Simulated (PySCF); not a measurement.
Compound: C4H4F2O.
Z-matrix (Å and degrees, PBE0-D3(BJ)/def2-SVP geometry), rows numbered from 1:
```
C 
O   1  1.4185
C   2  1.3153  1  114.83
C   3  1.3038  2  152.09  1   179.07
F   4  1.3074  3  150.04  2     1.71
C   4  1.4546  3   64.92  2  -179.33
F   6  1.3818  3  118.80  4  -107.99
H   1  1.0962  2  106.65  3  -173.69
H   1  1.1015  2  111.06  3    67.27
H   1  1.1015  2  110.73  3   -54.40
H   6  1.1033  3  124.07  4   110.30
```

The calculation used PBE0-D3(BJ)/def2-SVP geometry optimisation, gas phase in PySCF 2.14.0.

Take the most abundant isotopes and a rigid rotor. The values belong to one conformer with, in the numbering `[CH3:1][O:2][C:3]1=[C:4]([F:5])[C@@H:6]1[F:7]`, C1–O2–C3–C4 179°.

**Question.** Give the principal moments of inertia and the rotational constants in GHz.

**Answer.** Ia = 132.25, Ib = 255.12, Ic = 367.34 u·Å²; 505379 MHz·u·Å²/I gives 3821, 1981 and 1376 MHz, that is A = 3.8214, B = 1.9810, C = 1.3758 GHz.

**Question.** What kind of rotor is it?

**Answer.** An asymmetric top; Ray's κ = -0.505.

**Question.** What does the inertial defect say?

**Answer.** Not planar: Δ = Ic − Ia − Ib = -20.02 u·Å². For a rigid frame Δ = −2 Σ m c², so Σ m c² = 10.01 u·Å² lies off the ab plane: 4.09 from hydrogen and 5.92 from heavier atoms. The atom farthest from that plane is 1.57 Å away.

**Question.** Give the coordinates in the principal-axis frame, origin at the centre of mass.

**Answer.** The sense of each axis is arbitrary; atoms in the order of the calculation.
```
atom  mass (u)   a (Å)   b (Å)   c (Å)
  C1    12.000   2.575   0.150  -0.055
  O2    15.995   1.449   0.975   0.197
  C3    12.000   0.286   0.414  -0.053
  C4    12.000  -1.017   0.431  -0.089
  F5    18.998  -2.147   1.063   0.092
  C6    12.000  -0.405  -0.815  -0.523
  F7    18.998  -0.418  -1.926   0.299
  H8     1.008   3.453   0.699   0.301
  H9     1.008   2.684  -0.053  -1.133
 H10     1.008   2.488  -0.805   0.488
 H11     1.008  -0.385  -1.175  -1.565
```

**Question.** Which types of transition are allowed, and where do some lines up to J = 2 fall?

**Answer.** The dipole components are |μa| = 2.53 D, |μb| = 0.18 D, |μc| = 1.28 D. Intensities carry the squares of the components, which stand as 1.00 : 0.01 : 0.26 (a : b : c). Some lines, for components of 0.1 D or more:

| type | branch | J(Ka,Kc) | MHz | lower level (cm⁻¹) |
| --- | --- | --- | --- | --- |
| a | Q | 1(1,0) ← 1(1,1) | 605 | 0.173 |
| c | Q | 2(1,2) ← 2(0,2) | 1362 | 0.332 |
| b | Q | 1(1,0) ← 1(0,1) | 2446 | 0.112 |
| b | Q | 2(1,1) ← 2(0,2) | 3177 | 0.332 |
| a | R | 1(0,1) ← 0(0,0) | 3357 | 0.000 |
| b | R | 2(0,2) ← 1(1,1) | 4747 | 0.173 |
| b | R | 1(1,1) ← 0(0,0) | 5197 | 0.000 |
| c | Q | 2(2,1) ← 2(1,1) | 5521 | 0.438 |
| c | R | 1(1,0) ← 0(0,0) | 5802 | 0.000 |
| a | R | 2(1,2) ← 1(1,1) | 6108 | 0.173 |
| b | Q | 2(2,1) ← 2(1,2) | 7337 | 0.377 |
| b | R | 2(1,2) ← 1(0,1) | 7949 | 0.112 |
| c | R | 2(2,0) ← 1(1,0) | 12966 | 0.194 |
| c | R | 2(2,1) ← 1(1,1) | 13445 | 0.173 |
| b | R | 2(2,0) ← 1(1,1) | 13572 | 0.173 |

**Question.** Estimate the classical rotational partition function at 10 K, 50 K and 100 K.

**Answer.** Point group C1, symmetry number σ = 1; q = (√π/σ)·√((kT/h)³/(ABC)), k/h = 20836.6 MHz/K: 1650 at 10 K, 18500 at 50 K, 52200 at 100 K.

Not checked by PBE0-D3(BJ)/def2-SVP frequencies. Zero-point vibration and centrifugal distortion are left out. A rigid rotor knows nothing of internal rotation, which can split or shift real lines.

Time: 46 s of wall time. Hardware: one thread, Arm Neoverse V1, no GPU, on a shared host. This is the geometry optimisation.
